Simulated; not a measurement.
Reactions of `C[C](=O)[SnH3]`.

Program: an electronic-structure code. Geometries: PBE0-D4/def2-TZVP. ΔE: electronic, gas phase. CCSD(T)/CBS adds triple-zeta CCSD(T) − MP2 to the extrapolated MP2 energy (def2 sets, frozen cores). This one scheme is used for every species. DFT in def2-TZVPP. B3LYP here is the variant with VWN-RPA as its local correlation; programs differ in this. def2 core potentials past Kr. For Sc, Se, Sn outer-core shells are correlated without core-valence functions, which leaves a few kJ/mol of doubt a bond. Scalar relativity is left out up to krypton. One conformer a species, not always the lowest.

```json
{"reaction": "`C[C](=O)[SnH3]` + `CCC[S][AlH2]` → `[AlH2][S][SnH3]` + `CCCC(C)=O`", "ωB97X-V (eV)": "-1.42", "B2PLYP (eV)": "-1.34", "B3LYP-D4 (eV)": "-1.31", "PBE-D4 (eV)": "-1.23"}
{"reaction": "`C[C](=O)[SnH3]` + `[OH][Sc]([OH])[Cl]` → `C[O][Sc]([OH])[Cl]` + `O=[CH][SnH3]`", "ωB97X-V (eV)": "0.86", "B2PLYP (eV)": "0.84", "B3LYP-D4 (eV)": "0.83", "PBE-D4 (eV)": "0.87"}
{"reaction": "`C[C](=O)[SnH3]` + `BC` → `B[CH2][SnH3]` + `CC=O`", "ωB97X-V (eV)": "-0.36", "B2PLYP (eV)": "-0.37", "B3LYP-D4 (eV)": "-0.32", "PBE-D4 (eV)": "-0.34"}
{"reaction": "`C[C](=O)[SnH3]` + `C=CCN[SiH2]Cl` → `C=C[CH2][SnH3]` + `CC(=O)N[SiH2]Cl`", "ωB97X-V (eV)": "-1.18", "B2PLYP (eV)": "-1.15", "B3LYP-D4 (eV)": "-1.11", "PBE-D4 (eV)": "-1.12"}
{"reaction": "`C[C](=O)[SnH3]` + `OB(S)Cl` → `CSB(O)Cl` + `O=[CH][SnH3]`", "ωB97X-V (eV)": "0.46", "B2PLYP (eV)": "0.47", "B3LYP-D4 (eV)": "0.46", "PBE-D4 (eV)": "0.47"}
{"reaction": "`C[C](=O)[SnH3]` + `CCS` → `CC[S][SnH3]` + `CC=O`", "ωB97X-V (eV)": "-0.85", "B2PLYP (eV)": "-0.82", "B3LYP-D4 (eV)": "-0.82", "PBE-D4 (eV)": "-0.77"}
{"reaction": "`C[C](=O)[SnH3]` + `C[NH][SnH3]` → `[SnH3][SnH3]` + `CNC(C)=O`", "ωB97X-V (eV)": "-1.70", "B2PLYP (eV)": "-1.67", "B3LYP-D4 (eV)": "-1.68", "PBE-D4 (eV)": "-1.72"}
{"reaction": "`C[C](=O)[SnH3]` + H₂Se → `[SeH][SnH3]` + `CC=O`", "ωB97X-V (eV)": "-1.07", "B2PLYP (eV)": "-1.07", "B3LYP-D4 (eV)": "-1.03", "PBE-D4 (eV)": "-0.97"}
{"reaction": "`C[C](=O)[SnH3]` + CH₃NH₂ → `CNC(C)=O` + `[SnH4]`", "ωB97X-V (eV)": "-0.91", "B2PLYP (eV)": "-0.83", "B3LYP-D4 (eV)": "-0.83", "PBE-D4 (eV)": "-0.83"}
{"reaction": "`C[C](=O)[SnH3]` + HCl → `CC(=O)Cl` + `[SnH4]`", "ωB97X-V (eV)": "-0.25", "B2PLYP (eV)": "-0.24", "B3LYP-D4 (eV)": "-0.22", "PBE-D4 (eV)": "-0.27"}
```

(1) Give the CCSD(T)/CBS values in the same order. (Best estimate.)

Largest T1 diagnostic: 0.016, for `O=[CH][SnH3]`.

Results:

(1) The program gave: -1.42, 0.90, -0.44, -1.17, 0.46, -0.88, -1.61, -1.09, -0.74, -0.13 eV.

Wall-clock times of runs on species here (2 to 16 atoms): PBE-D4/def2-TZVPP single point (26 runs), 0.25 to 23 s each on 2 to 4 threads, plus one NVIDIA H100 GPU for 3 of the runs; B3LYP-D4/def2-TZVPP single point (26 runs), 0.25 to 16 s each on 2 to 4 threads, plus one NVIDIA H100 GPU for 3 of the runs; PBE0-D4/def2-TZVP relaxation (26 runs), 0.65 s to 2 min each on 2 to 4 threads, plus one NVIDIA H100 GPU for 3 of the runs; PBE0-D4/def2-TZVP vibrational analysis (18 runs), 1.5 s to 13 min each on 2 to 4 threads. They ran on various AMD EPYC, Arm Neoverse and Intel Xeon processors (where recorded). Some hosts and some GPUs were shared, so the times are rough. The program was a development build.
